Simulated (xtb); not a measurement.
xtb input (GFN2-xTB):

```bash
xtb mol.xyz --gfn 2 --ohess tight --chrg 0 --uhf 0
```
mol.xyz:
```
18

C      2.57855869    -0.20983234     0.03411098
C      1.14874229    -0.71330824    -0.17765535
C      0.05363668     0.07774435    -0.31527525
C      0.02180948     1.55124259    -0.24563050
C     -1.27018355    -0.59383886    -0.46138442
C     -2.19021957    -0.53123028     0.72328122
H      3.06238824    -0.77884123     0.78677877
H      3.14767186    -0.45603741    -0.93770257
H      2.68430467     0.79767450     0.23947940
H      1.05267297    -1.81516050    -0.32055735
H     -0.55829613     1.94090905    -0.99361966
H      1.01016098     2.01503556    -0.33581376
H     -0.39554076     1.92902868     0.70658885
H     -1.83996360    -0.17203500    -1.32024528
H     -1.14868074    -1.67835240    -0.74484563
H     -2.46230933     0.53823285     1.02466014
H     -1.68818181    -0.97954970     1.65648461
H     -3.15144637    -1.07950818     0.57227780
```

Output:

```
           -------------------------------------------------
          |                Calculation Setup                |
           -------------------------------------------------

           -------------------------------------------------
          |                 G F N 2 - x T B                 |
           -------------------------------------------------

        Reference                      10.1021/acs.jctc.8b01176
      * Hamiltonian:
        H0-scaling (s, p, d)           1.850000    2.230000    2.230000
        zeta-weighting                 0.500000
      * Dispersion:
        s8                             2.700000
        a1                             0.520000
        a2                             5.000000
        s9                             5.000000
      * Repulsion:
        kExp                           1.500000    1.000000
        rExp                           1.000000
      * Coulomb:
        alpha                          2.000000
        third order                    shell-resolved
        anisotropic                    true
        a3                             3.000000
        a5                             4.000000
        cn-shift                       1.200000
        cn-exp                         4.000000
        max-rad                        5.000000

          ...................................................
          :                      SETUP                      :
          :.................................................:
          :  # basis functions                  36          :
          :  # atomic orbitals                  36          :
          :  # shells                           24          :
          :  # electrons                        36          :
          :  max. iterations                   250          :
          :  Hamiltonian                  GFN2-xTB          :
          :  restarted?                      false          :
          :  GBSA solvation                  false          :
          :  PC potential                    false          :
          :  electronic temp.          300.0000000     K    :
          :  accuracy                    1.0000000          :
          :  -> integral cutoff          0.2500000E+02      :
          :  -> integral neglect         0.1000000E-07      :
          :  -> SCF convergence          0.1000000E-05 Eh   :
          :  -> wf. convergence          0.1000000E-03 e    :
          :  Broyden damping             0.4000000          :
          :  net charge                          0          :
          :  unpaired electrons                  0          :
          ...................................................

 iter      E             dE          RMSdq      gap      omega  full diag
   1    -19.1867640 -0.191868E+02  0.307E+00    4.84       0.0  T
   2    -19.2229068 -0.361427E-01  0.173E+00    4.79       1.0  T
   3    -19.2195475  0.335924E-02  0.976E-01    4.79       1.0  T
   4    -19.2224667 -0.291916E-02  0.574E-01    4.75       1.0  T
   5    -19.2258401 -0.337345E-02  0.660E-02    4.75       1.0  T
   6    -19.2258448 -0.464681E-05  0.362E-02    4.75       1.0  T
[...]

           -------------------------------------------------
          |               Frequency Printout                |
           -------------------------------------------------
 projected vibrational frequencies (cm⁻¹)
eigval :       -0.00    -0.00     0.00     0.00     0.00     0.00
eigval :       47.49    64.03    98.75   182.20   205.94   274.40
eigval :      305.86   403.15   492.58   547.56   799.78   820.86
eigval :      833.98   972.28  1016.01  1024.68  1031.35  1045.74
eigval :     1081.62  1086.48  1148.16  1223.15  1240.84  1324.43
eigval :     1340.47  1403.00  1404.31  1409.36  1479.72  1483.55
eigval :     1490.64  1495.37  1502.39  1504.18  1509.48  1744.10
eigval :     2954.80  2982.97  2988.73  3000.79  3005.06  3017.35
eigval :     3029.54  3034.99  3040.79  3044.08  3045.00  3066.02
 reduced masses (amu)
   1:  9.30   2:  8.91   3: 10.23   4: 10.14   5:  9.78   6:  9.35   7:  2.14   8:  4.43
   9:  4.70  10:  7.04  11:  2.56  12:  7.92  13:  8.43  14:  7.65  15:  9.12  16:  8.48
  17:  8.15  18:  2.61  19:  2.65  20:  4.80  21:  5.04  22:  4.04  23:  4.59  24:  6.07
  25:  5.41  26:  7.45  27:  7.82  28:  7.29  29:  2.97  30:  5.75  31:  4.16  32:  3.12
  33:  3.54  34:  3.04  35:  1.58  36:  1.73  37:  1.84  38:  1.58  39:  1.63  40:  1.58
  41:  1.61  42: 11.60  43:  1.82  44:  1.63  45:  1.92  46:  1.87  47:  1.51  48:  1.66
  49:  1.86  50:  1.92  51:  1.37  52:  1.75  53:  1.62  54:  1.74
 IR intensities (km·mol⁻¹)
   1:  0.02   2:  0.04   3:  0.00   4:  0.01   5:  0.02   6:  0.00   7:  0.18   8:  0.35
   9:  0.58  10:  0.76  11:  0.15  12:  0.04  13:  0.44  14:  0.20  15:  1.43  16:  1.11
  17:  0.76  18:  4.06  19:  9.17  20: 10.69  21: 14.89  22:  3.03  23:  1.65  24:  5.93
  25:  2.32  26:  3.26  27: 11.47  28:  9.54  29:  0.21  30:  1.08  31: 10.48  32:  5.24
  33:  2.79  34:  0.70  35:  4.20  36:  1.19  37:  2.84  38:  0.45  39:  1.58  40:  2.18
  41:  1.60  42:  3.00  43: 42.23  44: 34.10  45: 36.79  46: 27.95  47: 42.61  48: 20.29
  49: 55.62  50: 31.75  51: 21.77  52: 57.34  53: 21.00  54: 59.32
 Raman intensities (Ä⁴*amu⁻¹)
   1:  0.00   2:  0.00   3:  0.00   4:  0.00   5:  0.00   6:  0.00   7:  0.00   8:  0.00
   9:  0.00  10:  0.00  11:  0.00  12:  0.00  13:  0.00  14:  0.00  15:  0.00  16:  0.00
  17:  0.00  18:  0.00  19:  0.00  20:  0.00  21:  0.00  22:  0.00  23:  0.00  24:  0.00
  25:  0.00  26:  0.00  27:  0.00  28:  0.00  29:  0.00  30:  0.00  31:  0.00  32:  0.00
  33:  0.00  34:  0.00  35:  0.00  36:  0.00  37:  0.00  38:  0.00  39:  0.00  40:  0.00
  41:  0.00  42:  0.00  43:  0.00  44:  0.00  45:  0.00  46:  0.00  47:  0.00  48:  0.00
  49:  0.00  50:  0.00  51:  0.00  52:  0.00  53:  0.00  54:  0.00
 output can be read by thermo (or use thermo option).
 writing <g98.out> molden fake output.
 recommended (thermochemical) frequency scaling factor: 1.0
           -------------------------------------------------
          |             Thermodynamic Functions             |
           -------------------------------------------------

c1  symmetry found (for desy threshold:  0.10E+00) used in thermo

          ...................................................
          :                      SETUP                      :
          :.................................................:
          :  # frequencies                          48      :
          :  # imaginary freq.                       0      :
          :  linear?                             false      :
          :  only rotor calc.                    false      :
          :  symmetry                               c1      :
          :  rotational number                       1      :
          :  scaling factor                  1.0000000      :
          :  rotor cutoff                   50.0000000 cm⁻¹ :
          :  imag. cutoff                  -20.0000000 cm⁻¹ :
          :.................................................:

    mode    ω/cm⁻¹     T·S(HO)/kcal·mol⁻¹    T·S(FR)/kcal·mol⁻¹   T·S(vib)
Note: The following floating-point exceptions are signalling: IEEE_UNDERFLOW_FLAG IEEE_DENORMAL
normal termination of xtb
   ------------------------------------------------------------------------
       1     47.49    -1.46674 ( 44.86%)    -1.07132 ( 55.14%)    -1.24869
       2     64.03    -1.29070 ( 72.89%)    -0.98291 ( 27.11%)    -1.20727
       3     98.75    -1.03723 ( 93.83%)    -0.85469 (  6.17%)    -1.02597
       4    182.20    -0.68746 ( 99.44%)    -0.67335 (  0.56%)    -0.68738
       5    205.94    -0.61996 ( 99.65%)    -0.63708 (  0.35%)    -0.62002
       6    274.40    -0.46759 ( 99.89%)    -0.55209 (  0.11%)    -0.46769
   ------------------------------------------------------------------------

   temp. (K)  partition function   enthalpy   heat capacity  entropy
                                   cal/mol     cal/K/mol   cal/K/mol   J/K/mol
 298.15  VIB   366.                 3571.386     21.979     22.658
         ROT  0.182E+06              888.752      2.981     27.048
         INT  0.665E+08             4460.138     24.960     49.706
         TR   0.747E+27             1481.254      4.968     39.186
         TOT                        5941.3919    29.9284    88.8920   371.9240

       T/K    H(0)-H(T)+PV         H(T)/Eh          T*S/Eh         G(T)/Eh
   ------------------------------------------------------------------------
    298.15    0.946821E-02    0.171783E+00    0.422354E-01    0.129548E+00
   ------------------------------------------------------------------------

         :::::::::::::::::::::::::::::::::::::::::::::::::::::
         ::                  THERMODYNAMIC                  ::
         :::::::::::::::::::::::::::::::::::::::::::::::::::::
         :: total free energy         -18.814545048786 Eh   ::
         ::.................................................::
         :: total energy              -18.944092698488 Eh   ::
         :: zero point energy           0.162314882486 Eh   ::
         :: G(RRHO) w/o ZPVE           -0.032767232784 Eh   ::
         :: G(RRHO) contrib.            0.129547649701 Eh   ::
         :::::::::::::::::::::::::::::::::::::::::::::::::::::

optimized geometry written to: xtbopt.xyz

           -------------------------------------------------
          | TOTAL ENERGY              -18.944092698488 Eh   |
          | TOTAL ENTHALPY            -18.772309605309 Eh   |
          | TOTAL FREE ENERGY         -18.814545048786 Eh   |
          | GRADIENT NORM               0.000022645696 Eh/α |
          | HOMO-LUMO GAP               5.079062093667 eV   |
           -------------------------------------------------

------------------------------------------------------------------------
------------------------------------------------------------------------
 total:
 SCF:
 ANC optimizer:
 analytical hessian:
```
